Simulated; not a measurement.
Results of a calculation; reference values are marked as such.
The sulfur ion S2+, 14 electrons, occupied as [Ne] 3s2 3p2. Level of theory: scalar-relativistic Kohn-Sham, r2SCAN, spin-polarised, spherical densities, finite nucleus; open shells are filled with parallel spins first; meta-GGA in the generalised Kohn-Sham scheme; Fermi nuclear charge, rms radius 3.2611 fm (a radial shooting solver on a logarithmic mesh with Libxc functionals).

Local quantities along the radius. ELF = 1/(1 + alpha^2) is the electron localisation function; alpha = (tau - tau_W)/tau_unif compares the Pauli kinetic energy density with that of the uniform gas (summed over spins); r v_xc is r times the local exchange-correlation potential of spin up (hartree bohr, multiplicative part alone). tau is taken from the large components.

r (bohr)    ELF    alpha    r v_xc
0.004485  1.000  0.01057   -0.1020
0.005701  1.000  0.01104   -0.1197
0.007247  1.000  0.01172   -0.1415
0.009213  1.000  0.01270   -0.1682
0.01171   1.000  0.01412   -0.2006
0.01489   1.000  0.01619   -0.2392
0.01893   1.000  0.01930   -0.2845
0.02406   0.999  0.02419   -0.3364
0.03059   0.999  0.03229   -0.3940
0.03889   0.998  0.04664   -0.4557
0.04943   0.995  0.07435   -0.5194
0.06284   0.983   0.1334   -0.5848
0.07989   0.931   0.2720   -0.6535
0.1016    0.728   0.6117   -0.6431
0.1291    0.367    1.314   -0.4827
0.1628    0.222    1.874   -0.5797
0.207     0.337    1.401   -0.6680
0.2631    0.640   0.7496   -0.8979
0.3345    0.822   0.4658   -0.9713
0.4252    0.866   0.3934    -1.026
0.5406    0.806   0.4907    -1.002
0.6872    0.438    1.132   -0.5510
0.8736    0.098    3.037   -0.6486
1.111     0.280    1.603   -0.8810
1.412     0.813   0.4792   -0.9878
1.795     0.889   0.3534    -1.029
2.282     0.810   0.4843   -0.9394
2.9       0.516   0.9690   -0.4924
3.687     0.109    2.862   0.01282
4.687     0.006    12.82   -0.1228
5.959     0.000    93.89  -0.04415

On this mesh the ELF has minima near r = 0.16, 0.87 bohr, which separate the shells, and maxima near 0.43 (0.87), 1.8 (0.89).

Cost: the calculation behind this took 0.12 s on one thread (processor not recorded).
